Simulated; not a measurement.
Q: Charge is removed step by step from the 5p (averaged over the sub-levels emptied) level of Au2+, starting from [Xe] 4f14 5d9. Code: a radial shooting solver on a logarithmic mesh with Libxc functionals. Model: Dirac Kohn-Sham, BLYP, spin-unpolarised, spherical densities, finite nucleus; open shells are shared between the two j in proportion to 2j + 1; Fermi nuclear charge, rms radius 5.4371 fm. At the starting occupation the eigenvalue is -82.216 eV. Estimate the energy to remove one whole electron from this level, the eigenvalue at the end, and how far E(n) bends from a straight line.

A: Delta-SCF 90.148 eV; final eigenvalue -98.301 eV; the deviation from the straight line is -2.012 eV at 0.5 electron removed, the largest on the grid computed. Slater's transition state (half an electron removed) gives 90.092 eV. Integrating minus the eigenvalue over the occupation (Janak's theorem) gives 90.148 eV. The mean slope of the eigenvalue, de/dn, is 16.1 eV per electron.

Time and hardware: 5 timed runs behind this needed 0.19 to 0.34 s of wall time each (median 0.29 s), on one thread (processor not recorded).
